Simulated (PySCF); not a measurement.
Cl$_{4}$Se, charge +1, doublet, at a GFN2-xTB geometry (a state made from the parent by changing its charge; the spin is typed, not shown lowest). Base run: DF-R2SCAN/aug-cc-pVDZ in PySCF.

The PySCF input:
```python
from pyscf import gto, scf, dft
import numpy

mol = gto.Mole()
mol.atom = '''
    Se   -0.00159498    0.00389970    0.25122790
    Cl    1.04149230   -1.30759797   -1.02550286
    Cl    1.74308011    1.41318051    0.79024394
    Cl   -1.02813305    1.27493491   -1.07872989
    Cl   -1.75324939   -1.38831685    0.81153300
'''
mol.basis = 'aug-cc-pvdz'
mol.charge = 1
mol.spin = 1
mol.verbose = 4
mol.build()
print('smallest overlap eigenvalue', numpy.linalg.eigvalsh(mol.intor('int1e_ovlp'))[0])

mf = dft.UKS(mol)
mf.xc = 'r2scan'
mf = mf.density_fit(auxbasis='def2-universal-jkfit')
mf.kernel()
```

Variants of this job, named by their change (each `scf.addons.remove_linear_dep_` call also sets `lindep` to the same value as `threshold`):

| change | ΔE vs base (µEh) | basis functions | orbitals kept | SCF cycles | outcome |
|---|---|---|---|---|---|
| base | 0.0 | 144 | 144 | 13 | converged |
| remove_linear_dep_ threshold = 1e-6 | 0.0 | 144 | 144 | 13 | converged |
| remove_linear_dep_ threshold = 1e-4 | 0.0 | 144 | 144 | 13 | converged |
| remove_linear_dep_ threshold = 1e-2 | - | 144 | - | 50 | not converged |
| remove_linear_dep_ threshold = 1e-3 | - | 144 | - | 50 | not converged |
| cart = on | -5191 | 155 | 155 | 14 | converged |
| remove_linear_dep_ threshold = 1e-5 | 0.0 | 144 | 144 | 13 | converged |
| remove_linear_dep_ threshold = 1e-8 | 0.0 | 144 | 144 | 13 | converged |

Open shells are given as the SCF converged; they aren't shown to be the lowest states, and a large step between rows can be another state.
